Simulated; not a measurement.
All-electron atom: C4+ in [He]. All-electron calculation, non-relativistic Kohn-Sham, exchange-only PBE, spin-polarised, spherical densities, point nucleus. Program: a radial shooting solver on a logarithmic mesh with Libxc functionals.

Radial electron density D(r) = 4 pi r^2 rho(r):

r (bohr),D(r) (e/bohr)
0.01431,0.2680
0.0155,0.3101
0.01665,0.3531
0.01804,0.4075
0.01954,0.4697
0.021,0.5330
0.02275,0.6124
0.02445,0.6930
0.02649,0.7936
0.02869,0.9069
0.03083,1.021
0.0334,1.162
0.0359,1.302
0.03889,1.474
0.04212,1.664
0.04527,1.851
0.04904,2.076
0.0527,2.295
0.05709,2.556
0.06185,2.834
0.06646,3.098
0.072,3.405
0.07737,3.689
0.08382,4.011
0.0908,4.334
0.09758,4.621
0.1057,4.928
0.1145,5.215
0.1231,5.449
0.1333,5.673
0.1433,5.835
0.1552,5.961
0.1681,6.023
0.1807,6.019
0.1957,5.941
0.2103,5.804
0.2278,5.577
0.2468,5.275
0.2652,4.945
0.2873,4.524
0.3088,4.106
0.3345,3.615
0.3624,3.111
0.3894,2.662
0.4218,2.184
0.4533,1.785
0.4911,1.386
0.532,1.042
0.5717,0.7818
0.6193,0.5483
0.6656,0.3848
0.721,0.2489
0.781,0.1535
0.8394,0.09501
0.9093,0.05287
0.9771,0.02962
1.059,0.01463

D(r) has 1 maximum, at r = 0.174 bohr.

The run behind this took 0.11 s on one thread of Arm Neoverse N1. The host was shared with other jobs.
